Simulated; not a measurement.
Consider the substitution at a C–Si bond: `C[SiH]1[CH2][GeH2]1` + `[SiH3]O[SiH2]S` → `CS[SiH2]O[SiH3]` + `[CH2]1[SiH2][GeH2]1`.

Isolated molecules relaxed with PBE0-D4/def2-TZVP; ΔE leaves out vibrations. CCSD(T)/CBS is the MP2 limit (def2-TZVPP, def2-QZVPP) plus CCSD(T) − MP2 in def2-TZVPP, frozen cores. Functionals use def2-TZVPP. B3LYP here is the variant with VWN-RPA as its local correlation; programs differ in this. For Ge outer-core shells are correlated without core-valence functions, which leaves a few kJ/mol of doubt a bond. Scalar relativity is left out up to krypton. One conformer a species, not always the lowest.

```tsv
level	ΔE (kcal/mol)
B3LYP-D4	12.7
HF/def2-TZVPP	13.3
```

Question: What does CCSD(T)/CBS give? (An estimate is asked.)

Answer: The calculation gave: +13.3 kcal/mol. The listed levels differ from it by -0.6, 0.0 kcal/mol.

Largest T1 diagnostic among the species: 0.012.

CCSD(T)/CBS has its own doubt, a few kJ/mol and more with outer-core shells, so smaller differences from it don't rank the levels.

Wall-clock times of runs on species here (9 to 13 atoms): PBE0-D4/def2-TZVPP single point (4 runs), 3.6 to 4.9 s each; CCSD(T)/def2-TZVPP single point (4 runs), 81 s to 5.3 min each. They ran on 2 to 4 threads of Arm Neoverse V1 or Intel Xeon Platinum 8559C (where recorded). Some hosts were shared, and the program was a development build.
